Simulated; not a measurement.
Harmonic frequencies (cm⁻¹) at PBE0-D4/def2-TZVP from the program: 115, 164, 258, 281, 330, 332, 349, 582, 1011, 1092, 1110, 1157, 1216, 1282, 1438, 1459, 1464, 1466, 1500, 1514, 1640, 2930, 2938, 2952, 2965, 3052, 3054.

**Question.** Which molecule is it?
A. `C[N](C)[MgH]`
B. `[MgH][N]([SiH3])[SiH3]`
C. `C[S][Mg][S]C`
D. `C[CH2][Mg][NH2]`

**Answer.** A.

Wall-clock times of runs on species here: PBE0-D4/def2-TZVP vibrational analysis (4 runs), 82 s to 2.1 min each. They ran on 4 threads of various Arm Neoverse and Intel Xeon processors. Shared hosts; development build.
